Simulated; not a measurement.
`[F][GeH2][NH][GeH3]` + `FC1O[SiH2]1` → `F[C@H]1O[Si@H]1[GeH3]` + `[NH2][GeH2][F]`  (formal exchange of groups at a Ge–N bond)

Isolated molecules relaxed with PBE0-D4/def2-TZVP; ΔE leaves out vibrations. CCSD(T)/CBS is the MP2 limit (def2-TZVPP, def2-QZVPP) plus CCSD(T) − MP2 in def2-TZVPP, frozen cores. Functionals use def2-TZVPP. B3LYP here is the variant with VWN-RPA as its local correlation; programs differ in this. For Ge outer-core shells are correlated without core-valence functions, which leaves a few kJ/mol of doubt a bond. Scalar relativity is left out up to krypton. Each species was taken in one conformer, which may not be the lowest.

```
         level  ΔE (kJ/mol)
      B3LYP-D4        -17.5
MP2/def2-QZVPP         -6.5
```

What does CCSD(T)/CBS give? (Best estimate.)

Computed: -12.9 kJ/mol. The listed levels differ from it by -4.6, 6.4 kJ/mol.

Largest T1 diagnostic among the species: 0.015.

From BLYP to BHLYP (50 % exact exchange), in def2-TZVPP and without D4, ΔE moves by +11.8 kJ/mol. At CCSD(T), def2-SVP lies +11.9 kJ/mol from the extrapolated value and def2-TZVPP +3.7 kJ/mol. In def2-TZVPP, CCSD(T) changes the Hartree–Fock value by −12.5 kJ/mol (the triples alone add −1.4 kJ/mol) and MP2 changes it by −8.1 kJ/mol.

CCSD(T)/CBS has its own doubt, a few kJ/mol and more with outer-core shells, so smaller differences from it don't rank the levels.

Wall times of runs on species here (7 to 10 atoms): PBE0-D4/def2-TZVPP single point (4 runs), 2.2 to 4.9 s each on 2 to 4 threads; PBE0-D4/def2-TZVP vibrational analysis (4 runs), 46 s to 3 min each on 2 to 4 threads, plus one NVIDIA H100 GPU for one of the runs. They ran on AMD EPYC 7R13 or Arm Neoverse V1 (where recorded). Some hosts and some GPUs were shared, so the times are rough. The program was a development build.
